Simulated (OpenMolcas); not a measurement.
# Yb⁴⁺: CASPT2 settings compared

```json
{
  "Program": "OpenMolcas 26.06",
  "Basis": "ANO-R3 [9s8p5d5f3g2h]",
  "Scalar Hamiltonian": "X2C, finite nucleus",
  "Active space": "12 electrons in 7 orbitals (4f)",
  "State averaging": "2S+1 = 3 even, 21 roots; 2S+1 = 1 even, 27 roots kept (CI in the orbitals of an earlier block)",
  "Spin-orbit coupling": "RASSI with atomic mean-field integrals over the reference wave functions, term energies averaged over their components"
}
```

Methods on the same reference wave functions:
A. CASSCF
B. SS-CASPT2, IPEA 0.1 Eh, sigma1 regulariser 0.1 Eh (closed shells correlated: 5s 5p)
C. XMS-CASPT2, IPEA 0.75 Eh, imaginary shift 0.05 Eh (closed shells correlated: 5s 5p)
D. XMS-CASPT2, IPEA 0.35 Eh, sigma2 regulariser 0.2 Eh (closed shells correlated: 5s 5p)

Energies in eV above 4f¹² ³H₆, the measured ground level; measured values from the list in Tchang-Brillet, Wyart, Meftah and Ait Mammar, Atoms 6, 52 (2018).

```json
{"Level": "4f¹² ³H₆", "A": "0.0000", "B": "0.0000", "C": "0.0000", "D": "0.0000", "Measured": "0.0000"}
{"Level": "4f¹² ³F₄ [55 %]", "A": "0.9031", "B": "0.756", "C": "0.799", "D": "0.792", "Measured": ""}
{"Level": "4f¹² ³H₅", "A": "1.2017", "B": "1.205", "C": "1.205", "D": "1.205", "Measured": "1.1878"}
{"Level": "4f¹² ³H₄ [57 %]", "A": "1.8842", "B": "1.814", "C": "1.831", "D": "1.828", "Measured": "1.7860"}
{"Level": "4f¹² ³F₃", "A": "2.2678", "B": "2.012", "C": "2.080", "D": "2.076", "Measured": "2.0299"}
{"Level": "4f¹² ³F₂", "A": "2.4287", "B": "2.110", "C": "2.172", "D": "2.164", "Measured": "2.0925"}
{"Level": "4f¹² ¹G₄ [56 %]", "A": "3.1039", "B": "3.091", "C": "3.094", "D": "3.086", "Measured": "2.9995"}
{"Level": "4f¹² ¹I₆", "A": "5.6096", "B": "5.179", "C": "5.191", "D": "5.173", "Measured": "4.8401"}
{"Level": "4f¹² ³P₁", "A": "6.1770", "B": "5.304", "C": "5.317", "D": "5.301", "Measured": "5.0934"}
{"Level": "4f¹² ³P₂ [58 %]", "A": "6.3148", "B": "5.562", "C": "5.588", "D": "5.571", "Measured": "5.3461"}
{"Level": "4f¹² ³P₀", "A": "6.3705", "B": "5.498", "C": "5.511", "D": "5.495", "Measured": "4.9335"}
```

Deviations, from unrounded energies. A percentage is the sum of absolute deviations over the sum of measured energies, with the sign that they share, or ± where signs differ.

| Against measurement | Levels | A | B | C | D |
| --- | --- | --- | --- | --- | --- |
| mean absolute deviation (cm-1) | 9 | 4500 | 1300 | 1500 | 1400 |
| fine structure of the ground term (%) | 2 | +3.8 | +1.5 | +2.1 | +2.0 |
| other terms of the ground configuration (%) | 7 | +18.1 | ±5.3 | +5.9 | +5.6 |

B lies closest to measurement on these levels and A furthest from it. The largest miss of B in the table is 4f¹² ³P₀, by +4600 cm-1. The ranking rests on the paired levels alone, and a cruder setting can come out closer through cancelling errors.

Among B to D the level of the table that moves most is 4f¹² ³F₃, by 550 cm-1 (lowest in B, highest in C).

The mean deviations of B to D differ by less than CASPT2's widest spread within a term (1200 cm-1), so their order carries little weight.

From A to B the spin-free energies of the other terms of 4f¹² shown, above ³H, scale by factors of 0.76 to 1.02.

The lowest spin-free term lies below A's lowest term by 1.101 hartree in B, 1.095 hartree in C, 1.101 hartree in D.

A closer look at single computed levels and their measured partners. Energies are in eV, with the miss, computed minus measured, in parentheses; the term weight is the lowest over the columns.

```json
{"Level": "4f¹² ³P₁", "Measured": "5.0934", "A": "6.1770 (+1.0836)", "B": "5.304 (+0.211)", "C": "5.317 (+0.224)", "D": "5.301 (+0.208)", "Term weight %": "100", "Paired by": "name (listed term from a fit)", "Pair": "firm"}
{"Level": "4f¹² ³P₀", "Measured": "4.9335", "A": "6.3705 (+1.4370)", "B": "5.498 (+0.564)", "C": "5.511 (+0.577)", "D": "5.495 (+0.561)", "Term weight %": "100", "Paired by": "name (listed term from a fit)", "Pair": "firm"}
```

"Name" means that the configuration has one term of that name, and list and calculation one level of it with that J. These measured values were read from a digital text, not a scan. As paired, the computed order differs from the listed one for the levels of 4f¹² ³P. The spin-orbit step lacks a higher ¹S term of 4f¹², which would mix with 4f¹² ³P₀ and lower it. The pairing is firm, so the calculation misses by these amounts.

Term energies are means over components that CASPT2 splits; among the terms shown or strongly mixed into the levels shown the widest spread is 1200 cm-1 (4f¹² ¹I, C). Terms from blocks run as CI alone lack orbitals of their own. The CASPT2 spread within a term exceeds the gap to the next term for 4f¹² ³P and 4f¹² ¹I, so the order of their levels is uncertain (concerns B, C, D). Measured partners are found by configuration, term and J, whatever the size of the miss. A level has none where the measured list used here lacks it or the names do not pair, as when under 55 % of the level is one term. A level without a partner can miss by more than the paired ones, and the real levels can be mixed otherwise than the computed ones. Levels of configurations outside the active space are missing. The table leaves out levels that lie high or whose names do not pair safely across all columns.

The term weight is that of the spin-free term in the level, not the purity of its configuration. A share in square brackets marks a mixed level and gives the weight of the term that names it, the lowest over the columns.

Cost: 4 timed runs behind this took 25 to 85 s of wall time each, on one thread of Intel Xeon Platinum 8488C (Sapphire Rapids). Launch command: `OMP_NUM_THREADS=1 MOLCAS_MEM=2252 MOLCAS_PROJECT=a pymolcas a.inp > a.log`. The hosts were shared with other jobs, which can slow a run.
